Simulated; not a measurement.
B₂O₄H₂. Charge 0, multiplicity 1. Geometry PBE0-D4/def2-SVP; atoms count from 1.

```xyz
8

B    -1.915    0.802   -0.393
B     1.196   -0.728   -0.077
O    -0.710    0.568    0.148
O     1.636   -0.200    1.067
O    -0.020   -0.407   -0.662
O    -3.013    1.070   -0.814
H     1.811   -1.539   -0.716
H     1.013    0.434    1.446
```

The structure holds one bond between oxygen atoms, so isomers without such links may lie far lower. Another isomer (singlet) lies 2.23 eV lower at PBE0-D4/def2-TZVP; other spin states weren't run for this one.

Q: Estimate the Mulliken populations from the PBE0/def2-TZVP orbitals of the program.

A: 
```tsv
atom	charge (e)
B1	0.32
B2	0.23
O3	-0.21
O4	-0.38
O5	-0.13
O6	-0.21
H7	0.03
H8	0.34
```
Mulliken values and Mayer orders depend strongly on the basis.

Q: And the Mayer bond orders between bonded heavy atoms (over 0.3)?

A: B1–O3 1.23 (1.34 Å); B1–O6 2.39 (1.21 Å); B2–O4 1.40 (1.33 Å); B2–O5 1.17 (1.39 Å); O3–O5 0.75 (1.44 Å).
